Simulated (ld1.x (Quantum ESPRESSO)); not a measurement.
Cm: one change to a TM semilocal potential, before and after

curium (Cm), norm-conserving Troullier–Martins (semilocal form), made with ld1.x (Quantum ESPRESSO) 7.5 (PBEsol, scalar-relativistic). Core [Rn], reference 5f6 6d2 7s2 7p0. Waves: 7s (bound): rc 2.35 bohr; 7p (bound, empty): rc 3.15 bohr; 6d (bound): rc 2.65 bohr; 5f (bound): rc 1.40 bohr. Local part: the f channel. Core correction: a·sin(br)/r model core inside 0.70 bohr.

Change: all radii but the core radius scaled by about 1.41 (s 3.30, p 4.44, d 3.74, f 1.98 bohr).

Cutoffs: the cutoffs (Ry, on a coarse ladder) from which the occupation-weighted sum of valence levels, in a spherical-Bessel basis at the reference potential, stays within 10 and 1 mRy of its value at 400 Ry; they do not see the model core or the augmentation charge, which bear on the density cutoff. Errors are all-electron minus pseudo energies relative to the spin-unpolarised reference configuration.

Question: How do hardness, ghosts and transferability respond?

Answer: The potential gets softer (140 Ry and 160 Ry → 90 Ry and 120 Ry); of the 7 tests that both files solve, the error grows in 7 and shrinks in 0 by more than 15 % and 0.3 meV (median size 407.4 → 520.2 meV); neither file shows a bound ghost. A larger radius leaves more room for a smooth pseudo-wave, so fewer plane waves are needed. More of the atom is replaced by a form fitted at one configuration, so other configurations suffer. A semilocal file is local in each channel, so a ghost entry of none says nothing of the separable form that plane-wave codes build from it.

```csv
quantity,base,changed
"cutoff, loose",140 Ry,90 Ry
"cutoff, tight",160 Ry,120 Ry
loose cutoff by channel (10 mRy a level),"s 12 Ry, d 10 Ry, f 110 Ry","s 6 Ry, d 10 Ry, f 80 Ry"
bound ghosts,none,none
"error for 5f7 6d1 7s2 7p0, meV [ΔE -6.28 eV]",-356,-435
"error for 5f7 6d1 7s1 7p0, meV [ΔE 0.90 eV]",-407,-503
"error for 5f7 6d1 7s0 7p0, meV [ΔE 13.70 eV]",-434,-601
"error for 5f8 6d1 7s0 7p0, meV [ΔE -0.69 eV]",-1581,-1914
"error for 5f7 6d2 7s1 7p0, meV [ΔE -3.69 eV]",-461,-605
"error for 5f6 6d2 7s1 7p0, meV [ΔE 7.71 eV]",-4.9,-10
"error for 5f7 6d1.5 7s1.5 7p0, meV [ΔE -5.00 eV]",-406,-520
```

Timing: of two timed runs behind this, the shorter took 3.5 s of wall time and the longer 3.6 s, on one thread (processor not recorded).
